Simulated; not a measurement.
Total energies of `C=N[SiH](C)[GaH2]`.

```xyz
13

C    -1.2222    1.4471   -1.3990
N    -0.9668    1.3367   -0.1738
Si   -0.3151   -0.0947    0.6062
C     1.2071    0.4407    1.5570
Ga    0.1543   -1.9842   -0.8500
H    -1.0705    0.6460   -2.1409
H    -1.6251    2.3864   -1.7971
H    -1.3621   -0.5216    1.5824
H     0.9543    1.2649    2.2279
H     1.5993   -0.3862    2.1539
H     1.9967    0.7803    0.8830
H     0.8029   -3.2925   -0.2515
H    -0.1529   -2.0230   -2.3982
```

Charge 0, multiplicity 1. Correlated methods include outer-core shells of Ga, which these sets cover unevenly. Scalar relativity is left out up to krypton. The geometry is a stationary point of PBE0-D4/def2-TZVP. It is one conformer, not always the lowest. Basis def2-TZVPP.

RPA on PBE orbitals: Hartree–Fock energy of these orbitals -2346.99648 Eh, correlation -1.49383 Eh (frozen core).

| functional | kind | energy without D4 (Eh) | D4 term (kJ/mol) |
| --- | --- | --- | --- |
| revPBE | GGA | -2349.92700 | -83.5 |
| r2SCAN | meta-GGA | -2350.04938 | -7.6 |
| r2SCAN0 | meta-GGA hybrid, 25 % | -2350.00322 | -9.1 |
| HSE06 (plane-wave form) | screened hybrid | -2349.61187 | -24.4 |
| CAM-B3LYP | range-separated hybrid | -2350.22020 | -26.8 |
| LC-ωPBE | long-range corrected hybrid | -2349.73811 | – |
| ωB97X-V | range-separated hybrid GGA with VV10 | -2349.90572 | – |
| ωB97M-V | range-separated hybrid meta-GGA with VV10 | -2349.97147 | – |
| B2PLYP | double hybrid | -2349.56199 | – |
| PBE-QIDH | double hybrid | -2349.18379 | – |

Q: Give the same for LDA (SPW92), PBE, BLYP, B97M-V, PBE0, B3LYP, r2SCANh, BHLYP. (An estimate is asked.)

A: the program gave:
```json
{"functional": "LDA (SPW92)", "kind": "LDA", "energy without D4 (Eh)": "-2344.75503", "D4 term (kJ/mol)": "–"}
{"functional": "PBE", "kind": "GGA", "energy without D4 (Eh)": "-2349.54342", "D4 term (kJ/mol)": "-30.2"}
{"functional": "BLYP", "kind": "GGA", "energy without D4 (Eh)": "-2350.17177", "D4 term (kJ/mol)": "-64.6"}
{"functional": "B97M-V", "kind": "meta-GGA with VV10", "energy without D4 (Eh)": "-2349.72455", "D4 term (kJ/mol)": "–"}
{"functional": "PBE0", "kind": "global hybrid, 25 % exact exchange", "energy without D4 (Eh)": "-2349.62710", "D4 term (kJ/mol)": "-25.9"}
{"functional": "B3LYP", "kind": "global hybrid, 20 %", "energy without D4 (Eh)": "-2350.25031", "D4 term (kJ/mol)": "-48.7"}
{"functional": "r2SCANh", "kind": "meta-GGA hybrid, 10 %", "energy without D4 (Eh)": "-2350.03021", "D4 term (kJ/mol)": "-8.2"}
{"functional": "BHLYP", "kind": "global hybrid, 50 %", "energy without D4 (Eh)": "-2350.05837", "D4 term (kJ/mol)": "-40.1"}
```

B3LYP takes the VWN-RPA correlation (the form of Gaussian; ORCA's B3LYP/G). HSE06 is the plane-wave form, built on full-range PBE exchange. The double hybrids freeze the cores in their second-order part.

LC-ωPBE has ω = 0.4 bohr⁻¹.

Wall-clock times of runs on this molecule (13 atoms): LC-wPBE/def2-TZVPP single point, 3.3 s; PBE0-D4/def2-TZVPP single point, 3.6 s; B97M-V/def2-TZVPP single point, 7.5 s; wB97M-V/def2-TZVPP single point, 12 s; PBE0-D4/def2-TZVP relaxation, 1.8 min; PBE0-D4/def2-TZVP vibrational analysis, 3.5 min. They ran on 4 threads of Intel Xeon Platinum 8488C. The hosts were shared, and the program was a development build.
